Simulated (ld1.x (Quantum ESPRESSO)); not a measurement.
Pseudopotential generation for bromine: PAW, PBEsol, scalar-relativistic.

Input for ld1.x (Quantum ESPRESSO) 7.5:

```
&input
   title='Br', zed=35., rel=1, dft='PBESOL', iswitch=3,
   config='[Ar] 3d10 4s2 4p5',
   nld=3, rlderiv=1.05, eminld=-19.0, emaxld=5.0, deld=0.04
 /
 &inputp
   pseudotype=3, lpaw=.true., tm=.true., lloc=-1, rcloc=0.65,
   nlcc=.false.,
   which_augfun='BG', rmatch_augfun=0.85,
   file_pseudopw='Br.UPF', file_wfcaegen='ae.wfc', file_wfcncgen='nc.wfc', file_beta='beta', file_chi='chi', file_wfcusgen='us.wfc'
 /
6
3S  1  0   2.00   0.00  0.85  0.90  0.0
4S  2  0   2.00   0.00  0.85  0.90  0.0
3P  2  1   6.00   0.00  0.75  0.95  0.0
4P  3  1   5.00   0.00  0.75  0.95  0.0
3D  3  2  10.00   0.00  0.80  0.85  0.0
3D  3  2   0.00  -3.70  0.80  0.85  0.0
 &test
   configts(1)='3s2 3p6 3d10 4s2 4p5'
 /
```

Command:

```bash
ld1.x < Br.in > Br.out
```

Resulting log (shortened: banner, matrices, multipoles, cross overlaps and the repeated all-electron block are left out):

```
Program LD1 v.7.5
     --------------------------- All-electron run ----------------------------

     Br
     scalar relativistic calculation

     atomic number is 35.00
     dft =PBESOL   lsd =0 sic =0 latt =0  beta=0.20 tr2=1.0E-14
     Exchange-correlation= PBESOL
                           (   1   4  10   8   0   0   0)
     mesh =1213 r(mesh) =  98.95369 a.u. xmin = -7.00 dx = 0.01250
     1 Ry =  13.60569312 eV, c = 137.03599908

     n l     nl                  e(Ry)          e(Ha)          e(eV)
     1 0     1S 1( 2.00)      -978.1205      -489.0602    -13308.0068
     2 0     2S 1( 2.00)      -127.2866       -63.6433     -1731.8218
     2 1     2P 1( 6.00)      -112.2954       -56.1477     -1527.8567
     3 0     3S 1( 2.00)       -17.4656        -8.7328      -237.6322
     3 1     3P 1( 6.00)       -12.7341        -6.3670      -173.2562
     3 2     3D 1(10.00)        -4.9033        -2.4516       -66.7125
     4 0     4S 1( 2.00)        -1.4798        -0.7399       -20.1335
     4 1     4P 1( 5.00)        -0.5773        -0.2887        -7.8550

     final scf error:  7.4E-15 reached in  39 iterations

     Etot =   -5209.380599 Ry,   -2604.690299 Ha,  -70877.233786 eV

     Ekin =    5321.606074 Ry,    2660.803037 Ha,   72404.139158 eV
     Encl =  -12565.313761 Ry,   -6282.656881 Ha, -170959.803030 eV
     Eh   =    2215.008365 Ry,    1107.504183 Ha,   30136.724081 eV
     Exc  =    -180.681276 Ry,     -90.340638 Ha,   -2458.293996 eV

     normalization and overlap integrals

     s(1S/1S) =  1.000000  <r> =   0.0428  <r2> =    0.0025  r(max) =   0.0279
     s(2S/2S) =  1.000000  <r> =   0.1897  <r2> =    0.0424  r(max) =   0.1584
     s(2P/2P) =  1.000000  <r> =   0.1655  <r2> =    0.0335  r(max) =   0.1280
     s(3S/3S) =  1.000000  <r> =   0.5519  <r2> =    0.3504  r(max) =   0.4817
     s(3P/3P) =  1.000000  <r> =   0.5645  <r2> =    0.3734  r(max) =   0.4817
     s(3D/3D) =  1.000000  <r> =   0.5906  <r2> =    0.4330  r(max) =   0.4305
     s(4S/4S) =  1.000000  <r> =   1.6743  <r2> =    3.2196  r(max) =   1.4115
     s(4P/4P) =  1.000000  <r> =   2.1020  <r2> =    5.2139  r(max) =   1.6606

     ------------------------ End of All-electron run ------------------------

     --------------------- Generating PAW atomic setup --------------------

      Generating local potential from pseudized AE potential:
      Matching radius rcloc =   0.6500

      Local pseudo, rcloc= 0.650 Estimated cut-off energy=    57.56 Ry

      Computing core charge for PAW:

       r > 0.25 : true rho core
       r < 0.25 : rho core = a sin(br)/r    a= 148.52  b=  10.47

      Integrated core pseudo-charge :   4.97
      Wfc-us  3S rcutus= 0.900  Estimated cut-off energy=    66.99 Ry
      Wfc-us  4S rcutus= 0.900  Estimated cut-off energy=   137.03 Ry
      Wfc-us  3P rcutus= 0.946  Estimated cut-off energy=    94.96 Ry
      Wfc-us  4P rcutus= 0.946  Estimated cut-off energy=   179.16 Ry
      Wfc-us  3D rcutus= 0.856  Estimated cut-off energy=   160.12 Ry
      Wfc-us  3D rcutus= 0.856  Estimated cut-off energy=   170.17 Ry

     Required augmentation: BG   radius:    0.850000
     Message from routine us2paw:
     WARNING: using Bloechl style augmentation functions is not a good idea, as analytical overlap are not implemented in pwscf: use BESSEL or GAUSS instead.
     Message from routine us2paw:
     WARNING: using Bloechl style augmentation functions is not a good idea, as analytical overlap are not implemented in pwscf: use BESSEL or GAUSS instead.
     Message from routine us2paw:
     WARNING: using Bloechl style augmentation functions is not a good idea, as analytical overlap are not implemented in pwscf: use BESSEL or GAUSS instead.
     Message from routine us2paw:
     WARNING: using Bloechl style augmentation functions is not a good idea, as analytical overlap are not implemented in pwscf: use BESSEL or GAUSS instead.
     [... 1 repeated lines left out ...]
     WARNING: using Bloechl style augmentation functions is not a good idea, as analytical overlap are not implemented in pwscf: use BESSEL or GAUSS instead.
     [... 1 repeated lines left out ...]
     WARNING: using Bloechl style augmentation functions is not a good idea, as analytical overlap are not implemented in pwscf: use BESSEL or GAUSS instead.
     [... 1 repeated lines left out ...]
     WARNING: using Bloechl style augmentation functions is not a good idea, as analytical overlap are not implemented in pwscf: use BESSEL or GAUSS instead.
     [... 1 repeated lines left out ...]
     WARNING: using Bloechl style augmentation functions is not a good idea, as analytical overlap are not implemented in pwscf: use BESSEL or GAUSS instead.
     [... 1 repeated lines left out ...]
     WARNING: using Bloechl style augmentation functions is not a good idea, as analytical overlap are not implemented in pwscf: use BESSEL or GAUSS instead.
     [... 1 repeated lines left out ...]
     WARNING: using Bloechl style augmentation functions is not a good idea, as analytical overlap are not implemented in pwscf: use BESSEL or GAUSS instead.
     [... 1 repeated lines left out ...]
     WARNING: using Bloechl style augmentation functions is not a good idea, as analytical overlap are not implemented in pwscf: use BESSEL or GAUSS instead.
     [... 1 repeated lines left out ...]
     WARNING: using Bloechl style augmentation functions is not a good idea, as analytical overlap are not implemented in pwscf: use BESSEL or GAUSS instead.
     [... 1 repeated lines left out ...]
     WARNING: using Bloechl style augmentation functions is not a good idea, as analytical overlap are not implemented in pwscf: use BESSEL or GAUSS instead.
     [... 1 repeated lines left out ...]
     WARNING: using Bloechl style augmentation functions is not a good idea, as analytical overlap are not implemented in pwscf: use BESSEL or GAUSS instead.
     [... 1 repeated lines left out ...]
     WARNING: using Bloechl style augmentation functions is not a good idea, as analytical overlap are not implemented in pwscf: use BESSEL or GAUSS instead.
     [... 1 repeated lines left out ...]
     WARNING: using Bloechl style augmentation functions is not a good idea, as analytical overlap are not implemented in pwscf: use BESSEL or GAUSS instead.
     [... 1 repeated lines left out ...]
     WARNING: using Bloechl style augmentation functions is not a good idea, as analytical overlap are not implemented in pwscf: use BESSEL or GAUSS instead.
     [... 1 repeated lines left out ...]
     WARNING: using Bloechl style augmentation functions is not a good idea, as analytical overlap are not implemented in pwscf: use BESSEL or GAUSS instead.
     [... 1 repeated lines left out ...]
     WARNING: using Bloechl style augmentation functions is not a good idea, as analytical overlap are not implemented in pwscf: use BESSEL or GAUSS instead.
     [... 1 repeated lines left out ...]
     WARNING: using Bloechl style augmentation functions is not a good idea, as analytical overlap are not implemented in pwscf: use BESSEL or GAUSS instead.
     [... 1 repeated lines left out ...]
     WARNING: using Bloechl style augmentation functions is not a good idea, as analytical overlap are not implemented in pwscf: use BESSEL or GAUSS instead.
     [... 1 repeated lines left out ...]
     WARNING: using Bloechl style augmentation functions is not a good idea, as analytical overlap are not implemented in pwscf: use BESSEL or GAUSS instead.
     [... 1 repeated lines left out ...]
     WARNING: using Bloechl style augmentation functions is not a good idea, as analytical overlap are not implemented in pwscf: use BESSEL or GAUSS instead.
     [... 1 repeated lines left out ...]
     WARNING: using Bloechl style augmentation functions is not a good idea, as analytical overlap are not implemented in pwscf: use BESSEL or GAUSS instead.
     [... 1 repeated lines left out ...]
     WARNING: using Bloechl style augmentation functions is not a good idea, as analytical overlap are not implemented in pwscf: use BESSEL or GAUSS instead.
     Gaussians generated with zeta:    41.868512

     Estimated PAW energy = -943.958952 Ryd

     ------------------- End of pseudopotential generation -------------------

     Computing logarithmic derivative in   1.05224
     Computing logarithmic derivative in   1.05224
     Computing the partial wave expansion
     R is outside the sphere for l=    0 j= 0.00
     R is outside the sphere for l=    0 j= 0.00
     R is outside the sphere for l=    1 j= 0.00
     R is outside the sphere for l=    1 j= 0.00
     R is outside the sphere for l=    2 j= 0.00
     R is outside the sphere for l=    2 j= 0.00

     ---------------------- Testing the pseudopotential ----------------------

     Br
     scalar relativistic calculation

     atomic number is 35.00   valence charge is 25.00
     dft = SLA  PW   PSX  PSC   lsd =0 sic =0 latt =0  beta=0.20 tr2=1.0E-14
     mesh =1213 r(mesh) =  98.95369 xmin = -7.00 dx = 0.01250

     n l     nl             e AE (Ry)        e PS (Ry)    De AE-PS (Ry)
     1 0     3S   1( 2.00)      -17.46564      -17.46502       -0.00063
     2 1     3P   1( 6.00)      -12.73409      -12.73340       -0.00069
     3 2     3D   1(10.00)       -4.90328       -4.90263       -0.00065
     2 0     4S   1( 2.00)       -1.47978       -1.47970       -0.00008
     3 1     4P   1( 5.00)       -0.57733       -0.57728       -0.00005

     eps = 7.3E-15  iter = 16

     Etot =   -5209.380599 Ry,   -2604.690299 Ha,  -70877.233786 eV
     Etotps =  -943.958964 Ry,    -471.979482 Ha,  -12843.215979 eV

     Ekin =     909.385057 Ry,     454.692529 Ha,   12372.814016 eV
     Encl =   -2358.213925 Ry,   -1179.106963 Ha,  -32085.134987 eV
     Ehrt =     685.553235 Ry,     342.776618 Ha,    9327.426938 eV
     Ecxc =    -180.683330 Ry,     -90.341665 Ha,   -2458.321946 eV

     ---------------------- End of pseudopotential test ----------------------
```

The ghost test of this file was not conclusive. Its overlap operator is not positive definite in a basis up to 400 Ry (lowest eigenvalue p -0.43), so the file is unfit for use: the generalised eigenproblem breaks down once the basis is large enough, and its test numbers describe a broken file.

Generation and configuration tests took about 2.5 s on one core of a shared server CPU.
